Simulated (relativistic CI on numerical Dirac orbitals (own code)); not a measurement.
Level scheme of Pa¹⁵⁺

Method of calculation: Dirac-Coulomb-Breit CI, KLI orbitals optimised for each configuration, QED by a radiative potential, unscaled Slater integrals (own radial code, finite nucleus).

CI space (outside the closed core [Kr] 4d10): 4f14.5s2.5p6.5d8, 4f14.5s2.5p6.5d7.5f, 4f14.5s2.5p5.5d9, 4f14.5s2.5p6.5d7.6s, 4f14.5s2.5p6.5d7.6p, 4f14.5s2.5p6.5d7.5g, 4f14.5s.5p6.5d9, 4f14.5s2.5p5.5d8.5f, 4f14.5s2.5p6.5d6.5f.6s, 4f14.5s2.5p6.5d6.6s.6p, 4f14.5s2.5p6.5d7.6d, 4f14.5s2.5p5.5d8.5g, 4f14.5s2.5p6.5d7.7s, 4f14.5s.5p6.5d8.5f, 4f14.5s2.5p5.5d8.6s, 4f14.5s2.5p6.5d7.6f, 4f14.5s2.5p6.5d7.7p, 4f14.5s2.5p6.5d6.5g.6p, 4f14.5s2.5p6.5d7.8p, 4f13.5s2.5p6.5d9, 4f14.5s2.5p6.5d6.6s2, 4f14.5s2.5p6.5d5.5f.6s2, 4f14.5s2.5p6.5d5.6s2.6p, 4f14.5s2.5p6.5d5.5g.6s2. Double excitations out of closed p, d and f shells are left out; levels of such configurations are missing from the list, as are those of other unlisted configurations, and high levels can miss mixing partners.

The lowest level is 4f14.5s2.5p6.5d8 3F_4, with 89 % of that term; Hund's rules for 4f14.5s2.5p6.5d8 give 3F with J = 4, in agreement.

| No. | Configuration | Term | J | E (cm⁻¹) | % | Lifetime (s) |
| --- | --- | --- | --- | --- | --- | --- |
| 1 | 4f14.5s2.5p6.5d8 | 3F | 4 | 0 | 89 |  |
| 2 | 4f14.5s2.5p6.5d8 | 1D | 2 | 15602 | 48 | 9.29e+01 |
| 3 | 4f14.5s2.5p6.5d8 | 3P | 0 | 49561 | 63 | 4.18e-01 |
| 4 | 4f14.5s2.5p6.5d8 | 3F | 3 | 62896 | 99 | 1.64e-04 |
| 5 | 4f14.5s2.5p6.5d8 | 3P | 2 | 78260 | 51 | 2.89e-04 |
| 6 | 4f14.5s2.5p6.5d8 | 3P | 1 | 85536 | 99 | 2.77e-04 |
| 7 | 4f14.5s2.5p6.5d8 | 1G | 4 | 88979 | 89 | 4.52e-04 |
| 8 | 4f14.5s2.5p6.5d8 | 3F | 2 | 138812 | 53 | 9.24e-05 |
| 9 | 4f14.5s2.5p6.5d8 | 1S | 0 | 186967 | 64 | 4.82e-05 |
| 10 | 5d7(4F).6s | 5F | 5 | 630599 | 70 | 2.16e-06 |
| 11 | 5d7(4F).6s | 3F | 4 | 644842 | 42 | 2.91e-07 |
| 12 | 5d7(2P).6s | 3P | 2 | 656774 | 50 | 6.07e-07 |
| 13 | 5d7(2D).6s | 3D | 1 | 661788 | 30 | 3.74e-07 |
| 14 | 5d7(2D).6s | 3D | 3 | 664597 | 44 | 8.18e-07 |
| 15 | 5d7(2D).6s | 1D | 2 | 672686 | 23 | 3.56e-07 |
| 16 | 5d7(4F).6s | 5F | 4 | 694034 | 71 | 5.76e-07 |
| 17 | 5d7(4F).6s | 5F | 3 | 700243 | 50 | 6.22e-07 |
| 18 | 5d7(2G).6s | 3G | 5 | 709412 | 39 | 5.57e-07 |
| 19 | 5d7(4F).6s | 5F | 1 | 711257 | 32 | 1.08e-06 |
| 20 | 5d7(4P).6s | 5P | 3 | 714012 | 42 | 3.49e-07 |
| 21 | 5d7(4P).6s | 5P | 2 | 714952 | 26 | 3.23e-07 |
| 22 | 5d7(2H).6s | 3H | 4 | 717005 | 35 | 2.91e-07 |
| 23 | 5d7(4P).6s | 3P | 1 | 722761 | 38 | 2.61e-07 |
| 24 | 5d7(2H).6s | 3H | 6 | 724429 | 100 | 4.56e-07 |
| 25 | 5d7(4P).6s | 3P | 2 | 724991 | 50 | 2.00e-07 |
| 26 | 5d7(2P).6s | 3P | 0 | 727983 | 100 | 2.55e-07 |
| 27 | 5d7(2H).6s | 1H | 5 | 731694 | 55 | 3.06e-07 |
| 28 | 5d7(2G).6s | 3G | 3 | 736084 | 50 | 4.31e-07 |
| 29 | 5d7(2F).6s | 3F | 4 | 736349 | 45 | 3.24e-07 |
| 30 | 5d7(2F).6s | 3F | 2 | 746215 | 71 | 3.62e-07 |

Energies count from the lowest computed level; lifetimes are radiative, by E1, M1, E2, M2, E3 decay to levels of this space only. Percentages are summed over parent terms; the parents shown are those of the largest component, closed shells are left out there.

The mean weight of the leading LS term, summed over parents, in these 30 levels is 57 %, and that of the leading jj configuration (from the same eigenvectors) 95 %, so jj coupling describes them better and the LS labels are nominal.

At this charge energies of transitions that change n are usually good to better than 1 %, and those within a shell (Δn = 0) to a few per cent. Terms inside the open d or f shell come out 10 to 20 % too wide with unscaled integrals. Levels and lines within the n = 5 or 6 shells can be off by up to 10 % or somewhat more, and those that change n by about 2 %, since core polarisation is missing.

LS names give the leading component of a level, which can be under half, so a name can repeat, a term be missing and a line seem to break the LS rules.

Run time: the calculation behind this took 12 s on one thread of Arm Neoverse V1. The host was shared with other jobs.
